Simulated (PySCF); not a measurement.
From one molecule to another.

First species: C₆H₆OP₂.
Bonds: C1–C2, C2–C3 (aromatic), C3–P4 (aromatic), P4–C5 (aromatic), C5–C6, C6–O7 (double), C5–P8 (aromatic), P8–C9 (aromatic), C2–C9 (aromatic). Hydrogens: H10, H11, H12 on C1; H13 on C3; H14 on C6; H15 on C9.

Second species: C4H5F3O.
Atom-mapped SMILES: `[OH:1][CH2:2]/[CH:3]=[CH:4]\[C:5]([F:6])([F:7])[F:8]` (hydrogens: H9 on O1; H10, H11 on C2; H12 on C3; H13 on C4)

Cartesian coordinates in Å at the GFN2-xTB level; atoms count from 1:
```
atom  x, y, z in Å
O1     2.1480    0.0101   -0.8864
C2     1.2669    0.7323   -0.0562
C3     0.5642   -0.1929    0.9020
C4    -0.6894   -0.6095    0.7964
C5    -1.6173   -0.1723   -0.2967
F6    -1.1093   -0.3984   -1.5271
F7    -1.9108    1.1408   -0.2550
F8    -2.7852   -0.8232   -0.2476
H9     1.6321   -0.5327   -1.4943
H10    0.5533    1.3129   -0.6518
H11    1.8962    1.4256    0.5082
H12    1.1797   -0.5884    1.6974
H13   -1.1328   -1.3037    1.4933
```

Levels: CAM-B3LYP/def2-SVPD for dipole moment, HOMO energy, LUMO energy, HOMO–LUMO gap, static isotropic polarisability and electronic spatial extent ⟨r²⟩ about the centre of nuclear charge; TDDFT CAM-B3LYP/def2-SVPD for lowest singlet excitation; TDA CAM-B3LYP/def2-SVPD for lowest triplet excitation (Tamm–Dancoff); GFN2-xTB for rotational constant A and rotational constant C. Geometries: GFN2-xTB. Each species is one conformer at its optimised geometry, gas phase, non-relativistic unless stated; the electronic structure was computed with PySCF and density fitting.

Dipoles, sizes and rotational constants follow the conformer. The torsions of the flexible species, by atom-mapped SMILES:
- `[CH3:1][c:2]1[cH:3][p:4][c:5]([CH:6]=[O:7])[p:8][cH:9]1`: P4–C5–C6–O7 1°
- `[OH:1][CH2:2]/[CH:3]=[CH:4]\[C:5]([F:6])([F:7])[F:8]`: O1–C2–C3–C4 -104°, C3–C4–C5–F6 55°, H–O1–C2–C3 70°

Values for the first species:

```
Dipole moment                                                     : 5.02 D
HOMO energy                                                       : -8.71 eV
LUMO energy                                                       : -1.77 eV
HOMO–LUMO gap                                                     : 6.94 eV
Lowest singlet excitation                                         : 3.38 eV
Lowest triplet excitation (Tamm–Dancoff)                          : 2.78 eV
Static isotropic polarisability                                   : 123.4 au
Electronic spatial extent ⟨r²⟩ about the centre of nuclear charge : 1669 bohr²
Rotational constant A                                             : 2.351 GHz
Rotational constant C                                             : 0.650 GHz
```

Task: Estimate the same properties for the second species, and the change in each.

Result: 
| property | first | second | second less first |
| --- | --- | --- | --- |
| dipole moment | 5.02 D | 1.72 D | -3.30 D |
| HOMO energy | -8.71 eV | -9.81 eV | -1.10 eV |
| LUMO energy | -1.77 eV | -0.08 eV | +1.69 eV |
| HOMO–LUMO gap | 6.94 eV | 9.73 eV | +2.79 eV |
| lowest singlet excitation | 3.38 eV | 6.30 eV | +2.92 eV |
| lowest triplet excitation (Tamm–Dancoff) | 2.78 eV | 4.24 eV | +1.46 eV |
| static isotropic polarisability | 123.4 au | 56.2 au | -67.2 au |
| electronic spatial extent ⟨r²⟩ about the centre of nuclear charge | 1669 bohr² | 981 bohr² | -688 bohr² |
| rotational constant A | 2.351 GHz | 3.855 GHz | +1.504 GHz |
| rotational constant C | 0.650 GHz | 1.217 GHz | +0.567 GHz |

On the first: No computed singlet falls in the visible range (750 to 380 nm, 1.65 to 3.26 eV); S1 lies 0.12 eV above its blue end. The polarisability is 18.28 Å³ as a volume (1 au = 0.148185 Å³), or 1.54 au for each of the 80 electrons.

On the second: The polarisability is 8.32 Å³ as a volume (1 au = 0.148185 Å³), or 0.88 au for each of the 64 electrons.

Of two timed runs behind this (TDDFT CAM-B3LYP/def2-SVPD; inputs of 13 to 15 atoms), the shorter took 44 s of wall time and the longer 73 s, on one thread of Arm Neoverse V1. The hosts were shared with other jobs.
